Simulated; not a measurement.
`[NH2][ZnH]` + `C=C=CO` → `C=C=[CH][ZnH]` + `NO` at 600 K and 1 bar (formal exchange of groups at a Zn–N bond).

Gas-phase electronic energies from the program, PBE0-D4/def2-TZVP geometries. CBS: MP2 limit from def2 TZ/QZ plus the TZ coupled-cluster correction, frozen cores. This one scheme is used for every species. Scalar relativity is left out up to krypton. One conformer a species, not always the lowest.

```json
{"species": "`[NH2][ZnH]`", "CCSD(T)/CBS energy (Eh)": "-1834.88092", "H − E (kJ/mol)": "113.5", "S (J/(mol·K))": "307.4"}
{"species": "`C=C=CO`", "CCSD(T)/CBS energy (Eh)": "-191.65809", "H − E (kJ/mol)": "203.3", "S (J/(mol·K))": "344.6"}
{"species": "`C=C=[CH][ZnH]`", "CCSD(T)/CBS energy (Eh)": "-1894.86314", "H − E (kJ/mol)": "184.1", "S (J/(mol·K))": "383.0"}
{"species": "`NO`", "CCSD(T)/CBS energy (Eh)": "-131.61350", "H − E (kJ/mol)": "133.5", "S (J/(mol·K))": "269.8"}
```

H − E and S are ideal-gas, rigid-rotor, harmonic terms from PBE0-D4/def2-TZVP, for one conformer and one mirror image of each species. 1 Eh = 2625.50 kJ/mol, R = 8.31446 J/(mol·K).

Problem. By hand: ΔE, ΔH, ΔS and ΔG.

Solution. ΔE = (-1894.86314) + (-131.61350) − (-1834.88092) − (-191.65809) = 0.06237 Eh = 163.8 kJ/mol. Δ(H − E) = 184.1 + 133.5 − 113.5 − 203.3 = 0.8, so ΔH = 164.6 kJ/mol. ΔS = 383.0 + 269.8 − 307.4 − 344.6 = 0.8 J/(mol·K). ΔG = 164.6 − 600 × (0.8)/1000 = 164.1 kJ/mol.

Problem. By hand: the equilibrium constant, and the temperature at which ΔG would vanish if ΔH and ΔS stayed fixed.

Solution. log₁₀ K = −ΔG/(RT ln 10) = -14.3. ΔG = 0 at ΔH/ΔS = 205750 K, far beyond where these terms or the molecules hold.

The number of gas molecules stays the same, so ΔS is small and ΔH decides. A doubt of 5 kJ/mol in ΔE shifts log₁₀ K by 0.4 here. Other conformers and mirror images would add mixing entropy, several J/(mol·K) or more a flexible species. These are equilibria of isolated gas molecules and say nothing of rates. Largest T1 diagnostic: 0.016 (customary marks: 0.02 for closed shells, 0.045 for open ones).

Wall times of runs on species here (5 to 8 atoms): PBE0-D4/def2-TZVP relaxation (4 runs), 3.8 to 49 s each; PBE0-D4/def2-TZVP vibrational analysis (4 runs), 9 s to 2.4 min each. They ran on 2 threads of various AMD EPYC and Arm Neoverse processors (where recorded). Some hosts were shared with other jobs. The program was a development build.
